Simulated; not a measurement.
Values are calculated unless marked as measured or tabulated.
Neutral radium inside a hard spherical wall (all orbitals vanish at R), configuration held at [Rn] 7s2 and not refilled when levels cross. Level of theory: scalar-relativistic Kohn-Sham, PBE, spin-unpolarised, spherical densities, point nucleus (a radial shooting solver on a logarithmic mesh with Libxc functionals). Eigenvalues in eV, with the zero of energy where the potential of the charges vanishes at infinity; a dash marks a level that is unbound or too diffuse for the functional's potential to be trusted. A positive occupied level is held by the wall or, in an anion where self-interaction has pushed it up, behind a barrier. The pressure on the wall is -dE/dV.

| R (bohr) | E (hartree) | kinetic (hartree) | e(5d) | e(6s) | e(6p) | e(7s) | e(6d, empty) | e(7p, empty) | pressure (GPa) |
|---|---|---|---|---|---|---|---|---|---|
| free | -24974.3111 | 28897.343 | -69.202 | -34.966 | -16.579 | -3.282 | -1.312 | -1.009 | 0 |
| 15 | -24974.3110 | 28897.344 | -69.195 | -34.959 | -16.572 | -3.276 | -1.303 | -0.970 | 0.000606 |
| 12 | -24974.3101 | 28897.354 | -69.124 | -34.890 | -16.505 | -3.224 | -1.235 | -0.796 | 0.0147 |
| 7 | -24974.2341 | 28897.763 | -67.448 | -33.276 | -14.982 | -1.362 | 0.447 | 2.820 | 3.17 |
| 6 | -24974.1247 | 28898.249 | -66.194 | -32.119 | -13.923 | 0.650 | 1.893 | 6.261 | 11.1 |
| 5 | -24973.8200 | 28899.564 | -63.692 | -29.944 | -11.919 | 5.445 | 4.934 | 13.783 | 47.7 |
| 4 | -24972.7768 | 28903.931 | -57.616 | -25.013 | -6.959 | 18.983 | 12.724 | 32.737 | 281 |
| 3.5 | -24971.3411 | 28909.575 | -51.569 | -20.098 | -1.391 | 34.767 | 21.417 | 53.070 | 788 |
| 2.5 | -24960.1148 | 28949.134 | -25.282 | 7.054 | 33.306 | 128.16 | 72.867 | 163.85 | 9460 |
| 1.5 | -24850.3378 | 29288.291 | 98.217 | 230.99 | 304.90 | 689.78 | 399.65 | 778.37 | 345000 |

Timing: 10 timed runs behind this took 0.16 to 0.19 s of wall time each (median 0.17 s), on one thread (processor not recorded).
